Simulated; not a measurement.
Geometry optimisation, RKS r2SCAN-D4/def2-SVP.

Input:

```yaml
crystal:
  periodic: [false, false, false]
  atoms:
    - { symbol: B, position_ang: [0.0, 0.0, 0.0] }
    - { symbol: F, position_ang: [0.0, 0.0, 1.67] }
    - { symbol: Cl, position_ang: [1.6108, 0.0, -0.93] }
    - { symbol: Cl, position_ang: [-1.6108, 0.0, -0.93] }
    - { symbol: "N", position_ang: [0.0773, -1.7539, 0.5833] }
    - { symbol: H, position_ang: [-0.441, -2.5119, 0.0539] }
    - { symbol: H, position_ang: [0.64, -2.0009, 1.4471] }
    - { symbol: H, position_ang: [0.0473, -1.0728, 1.5337] }
basis:
  gaussian: { orbitals: def2-SVP }
hamiltonian:
  xc: r2scan
  dispersion: d4
relax:
  f_tol: 0.15
  max_steps: 25
  restrain:
    - { distance: [0, 4], at: 2.75, k: 30.0 }
    - { distance: [7, 1], at: 2.12, k: 30.0 }
    - { distance: [0, 1], at: 1.32, k: 30.0 }
    - { distance: [7, 4], at: 1.06, k: 30.0 }
```

Run as:

```bash
$ dft run input.yaml --threads 2 --pin off --max-ram 3072MiB --backend cpu --events-out ev --progress --plain --runs-dir out
```

Problem. Where does it end, and by what steps?

Solution. The run converged. The restraints hold the end off the free minimum; the threshold counts their pulls, which the force column leaves out. Restrained pairs: B1–N5 (1.85 → 2.74 Å), F2–H8 (1.08 → 2.13 Å), B1–F2 (1.67 → 1.32 Å), N5–H8 (1.17 → 1.04 Å). After 11 steps the energy has fallen by 4.483 eV (the restraints' own energy left out); H7 moved furthest, 0.80 Å.

| step | energy less start (eV) | largest force component (eV/Å) | accepted |
| --- | --- | --- | --- |
| 0 | 0.0000 | 5.988 | yes |
| 1 | -0.5558 | 4.075 | yes |
| 2 | -1.2746 | 4.419 | yes |
| 3 | -2.3483 | 3.505 | yes |
| 4 | -3.5791 | 3.510 | yes |
| 5 | -4.1332 | 2.554 | yes |
| 6 | -4.3236 | 1.652 | yes |
| 7 | -4.2910 | 1.426 | no |
| 8 | -4.4004 | 1.164 | yes |
| 9 | -4.4425 | 0.825 | yes |
| 10 | -4.4741 | 0.724 | yes |
| 11 | -4.4830 | 0.725 | yes |

```xyz
8
Properties=species:S:1:pos:R:3
B 0.022 0.409 -0.122
F -0.117 0.558 1.186
Cl 1.608 0.600 -0.839
Cl -1.418 0.273 -1.114
N 0.102 -2.153 0.837
H -0.656 -2.827 0.735
H 0.931 -2.674 1.122
H -0.149 -1.526 1.624
```

The run took 58 s on 2 threads of Arm Neoverse V1, with other jobs on the host, peak memory 0.17 GiB.
